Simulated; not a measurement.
Values are calculated unless marked as measured or tabulated.
Species: Fr22+. Configuration: [Kr] 4d10 4f14 5s2 5p3.

Level of theory: non-relativistic Kohn-Sham, LB94 model potential, spin-polarised, spherical densities, point nucleus; open shells are filled with parallel spins first (spin-orbit coupling, left out, can overturn this in heavy ions); relativity is left out, which matters for an element this heavy (a radial shooting solver on a logarithmic mesh with Libxc functionals).

Energy parts (Ry):
kinetic: 44653.2999
electron-nucleus: -103473.2939
Hartree: 14985.3742
(The LB94 potential has no energy functional, so no total or exchange-correlation energy is given.)

Orbitals (lengths in bohr, moments of r in powers of bohr; <r^-3> diverges for s and p1/2):
| orbital | occ. | eigenvalue (Ry) | <r^2> | <r^-3> | <r> |
|---|---|---|---|---|---|
| 1s up | 1 | -6626.752 | 0.0004033 | - | 0.01738 |
| 1s down | 1 | -6626.750 | 0.0004033 | - | 0.01738 |
| 2s up | 1 | -1167.510 | 0.006215 | - | 0.07285 |
| 2s down | 1 | -1167.481 | 0.006215 | - | 0.07285 |
| 2p up | 3 | -1129.148 | 0.004567 | 23730 | 0.06145 |
| 2p down | 3 | -1129.098 | 0.004567 | 23730 | 0.06145 |
| 3s up | 1 | -316.2410 | 0.03772 | - | 0.1821 |
| 3s down | 1 | -316.2068 | 0.03772 | - | 0.1821 |
| 3p up | 3 | -297.5660 | 0.03450 | 5307 | 0.1728 |
| 3p down | 3 | -297.5272 | 0.03450 | 5307 | 0.1729 |
| 3d up | 5 | -262.6143 | 0.02623 | 960.6 | 0.1501 |
| 3d down | 5 | -262.5828 | 0.02623 | 960.6 | 0.1501 |
| 4s up | 1 | -103.9238 | 0.1725 | - | 0.3919 |
| 4s down | 1 | -103.9061 | 0.1729 | - | 0.3923 |
| 4p up | 3 | -95.46051 | 0.1739 | 1332 | 0.3921 |
| 4p down | 3 | -95.44713 | 0.1743 | 1329 | 0.3926 |
| 4d up | 5 | -79.73757 | 0.1743 | 220.6 | 0.3898 |
| 4d down | 5 | -79.73439 | 0.1747 | 220.0 | 0.3903 |
| 4f up | 7 | -58.14982 | 0.1676 | 55.30 | 0.3790 |
| 4f down | 7 | -58.15062 | 0.1681 | 55.15 | 0.3796 |
| 5s up | 1 | -47.42395 | 0.6526 | - | 0.7663 |
| 5s down | 1 | -47.38124 | 0.6460 | - | 0.7622 |
| 5p up | 3 | -43.97314 | 0.6923 | 385.3 | 0.7882 |
| 5p down | 0 | -43.90692 | 0.6849 | 394.3 | 0.7835 |
| 5d up | 0 | -37.80646 | 0.7824 | 60.00 | 0.8353 |
| 5d down | 0 | -37.69854 | 0.7731 | 61.65 | 0.8298 |
| 6s up | 0 | -27.79786 | 1.801 | - | 1.273 |
| 6s down | 0 | -27.63912 | 1.810 | - | 1.277 |

The highest occupied level is 5p up at -598.29 eV. The electron density at the nucleus is 4.746e+05 e/bohr^3. For comparison, the ionisation energy in NIST's Atomic Spectra Database is 620 eV (theoretical). In exact Kohn-Sham theory the highest level is minus the ionisation energy, but local and semilocal functionals leave it too shallow, through self-interaction and a potential that decays too fast; potentials with the right tail come closer.

Timing: the run behind this needed 0.36 s of wall time on one thread (processor not recorded).
